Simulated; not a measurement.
The numbers below are computed, except where a source is named.
All-electron atom: Os VIII in [Xe] 4f14 5d1. Code: a radial shooting solver on a logarithmic mesh with Libxc functionals. Model: Dirac Kohn-Sham, LDA (Slater exchange, Perdew-Wang correlation), spin-unpolarised, spherical densities, finite nucleus; open shells are shared between the two j in proportion to 2j + 1; Fermi nuclear charge, rms radius 5.4126 fm.

X-ray form factor f0, the Fourier transform of the density (f0(0) = 69):

| sin(theta)/lambda (1/angstrom) | f0 (electrons) |
|---|---|
| 0.05 | 68.576 |
| 0.1 | 67.343 |
| 0.15 | 65.410 |
| 0.2 | 62.933 |
| 0.25 | 60.088 |
| 0.3 | 57.047 |
| 0.4 | 50.921 |
| 0.5 | 45.291 |
| 0.6 | 40.395 |
| 0.8 | 32.573 |
| 1 | 26.699 |
| 1.25 | 21.456 |
| 1.5 | 18.057 |
| 2 | 14.230 |

Run time: the run behind this took 0.21 s of wall time on one thread (processor not recorded).
